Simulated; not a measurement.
C₂H₈AlF₂N, singlet, geometry from GFN2-xTB (such geometries of metal compounds can be far from the true shape); CASSCF(2,3)/STO-3G.

The program was given this input:
Input:
```yaml
crystal:
  periodic: [false, false, false]
  atoms:
    - {symbol: Al, position_ang: [0.94755760, 0.50245108, 0.16916649]}
    - {symbol: H, position_ang: [2.23339803, -0.27800800, 0.02050953]}
    - {symbol: F, position_ang: [0.61218008, 1.08413451, 1.68768383]}
    - {symbol: F, position_ang: [0.44516543, 1.34863464, -1.16751031]}
    - {symbol: C, position_ang: [-0.32628274, -1.79129795, -1.07479814]}
    - {symbol: N, position_ang: [-0.49457877, -0.97312714, 0.11822183]}
    - {symbol: C, position_ang: [-1.83176683, -0.39484297, 0.20905050]}
    - {symbol: H, position_ang: [-1.04070912, -2.61888376, -1.11046463]}
    - {symbol: H, position_ang: [-0.46281030, -1.15864994, -1.95056294]}
    - {symbol: H, position_ang: [0.68861541, -2.18426187, -1.09762973]}
    - {symbol: H, position_ang: [-0.34784778, -1.56335337, 0.93563112]}
    - {symbol: H, position_ang: [-2.61028797, -1.16324818, 0.22095338]}
    - {symbol: H, position_ang: [-1.98608529, 0.26132120, -0.64717681]}
    - {symbol: H, position_ang: [-1.89828233, 0.20703285, 1.11494722]}
basis:
  gaussian:
    orbitals: STO-3G
hamiltonian:
  xc: hf
magnetization: {spin_polarized: false}
correlation: {active_space: {window: {electrons: 2, orbitals: 3}}}
```

Predict the main parts of the log of this run.


```
Functional definition: HF
568 factors; integrals over basis functions are off by at most 3.7e-5 eV
mean field evaluation 1: about -15463.4553 eV, gradient 2.8e1 eV
mean field evaluation 2: about -15463.6934 eV, gradient 2.8e1 eV
mean field evaluation 4: about -15467.2327 eV, gradient 1.7e0 eV
mean field evaluation 8: about -15467.2461 eV, gradient 3.4e-2 eV
mean field -15467.24606361 eV, -568.4108087619 hartree, gradient 1.3e-6 eV, S^2 0.000000; 0 other end points of the search recorded, 0 dependent functions left out
reference -15467.24606361 eV, -568.4108087619 hartree; 29, 29 occupied and 13, 13 virtual orbitals, 568 factors
state -15467.67353624 eV, -568.4265180912 hartree
Total energy: -15467.67353624 eV, -568.4265180912 hartree
```
